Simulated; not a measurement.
Cf3+, 95 electrons, occupied as [Rn] 5f9 (the NIST ground configuration). All-electron calculation, scalar-relativistic Kohn-Sham, revPBE, spin-unpolarised, spherical densities, finite nucleus; Fermi nuclear charge, rms radius 5.84 fm (estimated from 0.836 A^(1/3) + 0.57 fm). Program: a radial shooting solver on a logarithmic mesh with Libxc functionals.

Local quantities along the radius. ELF = 1/(1 + alpha^2) is the electron localisation function; alpha = (tau - tau_W)/tau_unif compares the Pauli kinetic energy density with that of the uniform gas; s = |grad rho|/(2 (3 pi^2)^(1/3) rho^(4/3)) is the reduced gradient; 4 pi r^2 rho is in e/bohr; r v_xc is r times the local exchange-correlation potential (hartree bohr). tau is taken from the large components.

| r (bohr) | ELF | alpha | s | 4 pi r^2 rho | r v_xc |
|---|---|---|---|---|---|
| 0.0008127 | 1.000 | 0.01804 | 1.045 | 24.00 | -0.1686 |
| 0.00111 | 1.000 | 0.02129 | 0.9023 | 35.12 | -0.1912 |
| 0.001517 | 0.999 | 0.02620 | 0.7983 | 50.19 | -0.2220 |
| 0.002072 | 0.999 | 0.03403 | 0.7276 | 69.54 | -0.2611 |
| 0.002831 | 0.998 | 0.04742 | 0.6867 | 92.42 | -0.3077 |
| 0.003867 | 0.995 | 0.07231 | 0.6740 | 116.2 | -0.3596 |
| 0.005283 | 0.985 | 0.1236 | 0.6884 | 135.7 | -0.4127 |
| 0.007218 | 0.945 | 0.2408 | 0.7253 | 144.6 | -0.4599 |
| 0.009861 | 0.784 | 0.5243 | 0.7582 | 139.7 | -0.4938 |
| 0.01347 | 0.461 | 1.081 | 0.6958 | 128.1 | -0.5130 |
| 0.0184 | 0.339 | 1.396 | 0.4572 | 129.7 | -0.5510 |
| 0.02514 | 0.537 | 0.9289 | 0.2863 | 158.8 | -0.6832 |
| 0.03435 | 0.738 | 0.5961 | 0.3359 | 192.8 | -0.8314 |
| 0.04693 | 0.653 | 0.7285 | 0.4586 | 186.3 | -0.8971 |
| 0.06411 | 0.364 | 1.321 | 0.3935 | 156.8 | -0.8914 |
| 0.08758 | 0.516 | 0.9690 | 0.1989 | 174.4 | -1.068 |
| 0.1196 | 0.699 | 0.6562 | 0.3349 | 186.9 | -1.246 |
| 0.1635 | 0.382 | 1.272 | 0.4216 | 132.8 | -1.164 |
| 0.2233 | 0.493 | 1.014 | 0.1544 | 131.3 | -1.335 |
| 0.3051 | 0.709 | 0.6404 | 0.3514 | 130.5 | -1.524 |
| 0.4168 | 0.363 | 1.324 | 0.5392 | 66.86 | -1.277 |
| 0.5694 | 0.500 | 1.001 | 0.2608 | 48.67 | -1.337 |
| 0.7779 | 0.593 | 0.8280 | 0.4277 | 38.77 | -1.404 |
| 1.063 | 0.422 | 1.171 | 0.5032 | 21.78 | -1.269 |
| 1.452 | 0.536 | 0.9300 | 0.6024 | 12.28 | -1.218 |
| 1.983 | 0.464 | 1.075 | 1.117 | 4.641 | -0.9766 |
| 2.71 | 0.114 | 2.792 | 2.576 | 0.8188 | -0.5741 |
| 3.702 | 0.004 | 16.45 | 7.706 | 0.05758 | -0.4643 |
| 5.057 | 0.000 | 243.4 | 33.45 | 0.001243 | -0.1734 |

On this mesh the ELF has minima near r = 0.018, 0.064, 0.19, 0.49, 1.1 bohr, which separate the shells, and maxima near 0.034 (0.74), 0.12 (0.70), 0.31 (0.71), 0.67 (0.64), 1.7 (0.55).

Self-consistent cycle (total energy in hartree, residual of the potential): 1: -32882.56633, 3e+01; 2: -32908.47545, 1e+01; 3: -32912.40953, 2e+00; 4: -32911.62180, 1e+00; 5: -32911.89367, 4e-01; 6: -32911.93464, 8e-02; 7: -32911.93713, 2e-03; 8: -32911.93717, 4e-03; 9: -32911.93720, 3e-04; 10: -32911.93720, 2e-04; 11: -32911.93720, 7e-05; 12: -32911.93720, 5e-06; 13: -32911.93720, 5e-08; 14: -32911.93720, 4e-09.

The run behind this took 0.18 s of wall time on one thread of Arm Neoverse V2. The host was shared with other jobs.
